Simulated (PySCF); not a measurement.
## SMILES CC[Te]CC, C$_{4}$H$_{10}$Te: shieldings with and without spin–orbit coupling

Bonds: Te1-C2 2.170 Å, Te1-C9 2.169 Å, C2-C3 1.516 Å, C9-C10 1.516 Å. C2 carries H4, H5; C3 carries H6, H7, H8; C9 carries H11, H12; C10 carries H13, H14, H15.

[PySCF 2.14.0: GIAO shieldings; PBE0/pcSseg-1 (x2c-TZVPall-2c with s functions decontracted on Te), gas phase, finite nuclei, PBE0-D3(BJ)/def2-SVP geometry]

Equivalent atoms are averaged.

Isotropic shieldings, spin-free X2C:
```tsv
atoms	σ (ppm)
Te1	2536
C2/C9	163.9
C3/C10	169.0
H4/H5/H11/H12	28.95
H6/H7/H8/H13/H14/H15	29.93
```

Question: Give the shieldings of the two-component calculation and the changes.

Answer: 
| atoms | place against the nearest atom past Zn | spin change | σ, full (ppm) |
| --- | --- | --- | --- |
| Te1 | itself | +1103 | 3639 |
| C2/C9 | bonded | +23.1 | 187.0 |
| C3/C10 | 2 bonds away | -1.0 | 168.1 |
| H4/H5/H11/H12 | 2 bonds away | -0.55 | 28.39 |
| H6/H7/H8/H13/H14/H15 | 3 bonds away | +0.01 | 29.95 |

Spin change: spin–orbit X2C less spin-free X2C; at a heavy nucleus it also holds the spin-dependent field terms, which shield all compounds of the element alike (a few ppm at F already). Among H and C the largest spin change is at C2/C9 (bonded): shielded by 23.1 ppm, so its chemical shift falls against a spin-free estimate.

Question: How much does spin–orbit coupling lower the total energy, and what happens to the HOMO–LUMO gap?

Answer: With screened-nuclear spin–orbit coupling the energy falls by 29.3 eV, nearly all of it in the cores of the heavy atoms; the gap goes from 5.17 to 5.16 eV.

Run times: of two timed runs behind this (inputs of 15 atoms), the shorter took 64 s of wall time and the longer 3.6 min, on one thread of Arm Neoverse V1. The hosts were shared with other jobs.
